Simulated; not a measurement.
Values are calculated unless marked as measured or tabulated.
All-electron atom: Pa2.5+ in [Rn] 5f(up 1, down 1) 6d(up 0.25, down 0.25) (fractional occupations, a model configuration). Level of theory: scalar-relativistic Kohn-Sham, r2SCAN, spin-polarised, spherical densities, finite nucleus; meta-GGA in the generalised Kohn-Sham scheme; Fermi nuclear charge, rms radius 5.6995 fm (a radial shooting solver on a logarithmic mesh with Libxc functionals).

Normalised radial functions P(r) = r R(r), r in bohr:

r	6p	5f	6d
0.0007451	0.0013	0.0000	0.0000
0.001018	0.0021	0.0000	0.0000
0.00138	0.0034	0.0000	0.0000
0.001885	0.0056	0.0000	0.0000
0.002554	0.0090	0.0000	0.0001
0.003462	0.0145	0.0000	0.0002
0.004729	0.0234	0.0000	0.0005
0.00641	0.0366	0.0000	0.0010
0.008687	0.0559	0.0001	0.0023
0.01187	0.0829	0.0002	0.0049
0.01608	0.1149	0.0006	0.0103
0.02197	0.1464	0.0017	0.0212
0.02978	0.1602	0.0047	0.0402
0.04036	0.1327	0.0124	0.0704
0.05513	0.0392	0.0315	0.1109
0.07472	-0.1028	0.0714	0.1448
0.1013	-0.2137	0.1448	0.1405
0.1383	-0.1617	0.2571	0.0582
0.1875	0.0828	0.3703	-0.0899
0.2562	0.3046	0.4074	-0.2069
0.3472	0.1733	0.2703	-0.1450
0.4705	-0.2525	-0.0594	0.0985
0.6428	-0.4630	-0.4826	0.3194
0.8711	-0.0834	-0.7819	0.2535
1.19	0.5717	-0.8496	-0.1118
1.613	0.8785	-0.7164	-0.5098
2.186	0.6989	-0.4899	-0.6930
2.986	0.3247	-0.2627	-0.5903
4.047	0.0870	-0.1082	-0.3463
5.485	0.0117	-0.0299	-0.1287
7.493	0.0006	-0.0044	-0.0251

6p: eigenvalue -40.222 eV, 4 radial nodes at r = 0.0604, 0.172, 0.396, 0.907 bohr, <r> = 1.84 bohr, 90 % of the charge inside 2.63 bohr. 5f: eigenvalue -19.008 eV, 1 radial node at r = 0.449 bohr, <r> = 1.51 bohr, 90 % of the charge inside 2.45 bohr. 6d: eigenvalue -17.368 eV, 3 radial nodes at r = 0.157, 0.422, 1.10 bohr, <r> = 2.67 bohr, 90 % of the charge inside 3.95 bohr.

The calculation behind this took 0.41 s of wall time on one thread (processor not recorded).
